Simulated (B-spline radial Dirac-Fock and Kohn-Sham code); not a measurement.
These are calculated numbers from a radial finite-basis atomic code; the model is Dirac-Hartree-Slater photoionisation with all multipoles and Dirac-Fock thresholds. Kinetic energies are from the vacuum level. Open shells are spread statistically over j, without multiplet splitting. Without correlation, outer binding energies are uncertain by a few eV, most for open f shells.

Question: A free atom or ion in its tabulated ground configuration is ionised with 2210 eV photons and gives these photoelectron lines. Identify it and assign the lines.

```csv
kinetic energy (eV),relative cross section
765.5,43.6
927.1,52.4
954.2,100.0
1921.4,7.6
1976.2,6.1
1980.1,11.6
2067.5,1.3
2068.1,1.9
```

Answer: Ga⁶⁺, [Ar] 3d7. Binding energies are hν less the kinetic energy: 2s 1444.5 eV, 2p1/2 1282.9 eV, 2p3/2 1255.8 eV, 3s 288.6 eV, 3p1/2 233.8 eV, 3p3/2 229.9 eV, 3d3/2 142.5 eV, 3d5/2 141.9 eV.

Question: A free atom or ion in its tabulated ground configuration is ionised with 1800 eV photons and gives these photoelectron lines. Identify it and assign the lines.

| kinetic energy (eV) | relative cross section |
| --- | --- |
| 169.0 | 8.3 |
| 347.5 | 7.4 |
| 625.5 | 34.5 |
| 908.8 | 49.1 |
| 959.4 | 73.7 |
| 1334.2 | 78.9 |
| 1347.2 | 100.0 |
| 1424.0 | 3.1 |
| 1496.9 | 2.9 |
| 1564.0 | 9.6 |
| 1673.3 | 10.3 |
| 1683.4 | 14.9 |
| 1741.8 | 0.67 |
| 1765.0 | 0.53 |
| 1775.9 | 1.5 |
| 1794.5 | 3.3 |
| 1795.0 | 0.057 |
| 1795.7 | 4.1 |

Answer: Am, [Rn] 5f7 7s2. Binding energies are hν less the kinetic energy: 4s 1631.0 eV, 4p1/2 1452.5 eV, 4p3/2 1174.5 eV, 4d3/2 891.2 eV, 4d5/2 840.6 eV, 4f5/2 465.8 eV, 4f7/2 452.8 eV, 5s 376.0 eV, 5p1/2 303.1 eV, 5p3/2 236.0 eV, 5d3/2 126.7 eV, 5d5/2 116.6 eV, 6s 58.20 eV, 6p1/2 35.03 eV, 6p3/2 24.10 eV, 5f5/2 5.48 eV, 7s 5.00 eV, 5f7/2 4.30 eV.

Time and hardware: of two timed runs behind this, the shorter took 3.7 s of wall time and the longer 6.1 s, on one thread of Arm Neoverse N1 or Intel Xeon Platinum 8375C (Ice Lake). The hosts were shared, so the times are rough.
